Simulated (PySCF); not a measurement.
B(Cl)(Me)2(OH2) (C2H8BClO), SMILES CB(C)Cl.O (of its parts, which are bonded in the computed structure), neutral, multiplicity 1.

The structure is a stationary point at PBE0-D3(BJ)/def2-SVP. The structure was generated by enumeration; whether it is a known compound was not checked.

Level of theory: PySCF with PBE/def2-TZVP.

Gas-phase values at a fixed geometry.

**Question.** Estimate the frontier levels, gap, dipole moment and polarisability. (The exact figures need the calculation; the answer reports its results.)

**Answer.** 
The highest occupied level is -6.33 eV. The lowest empty level is -1.08 eV and the orbital gap is 5.26 eV. The dipole moment is 3.51 D and the quadrupole, principal values (traceless, Buckingham form, about the centre of nuclear charge) is -8.78, -0.93, 9.71 D·Å. The mean static polarisability is 61.8 bohr³ (9.15 Å³). The polarisability, principal values is 58.2, 61.5, 65.6 bohr³.
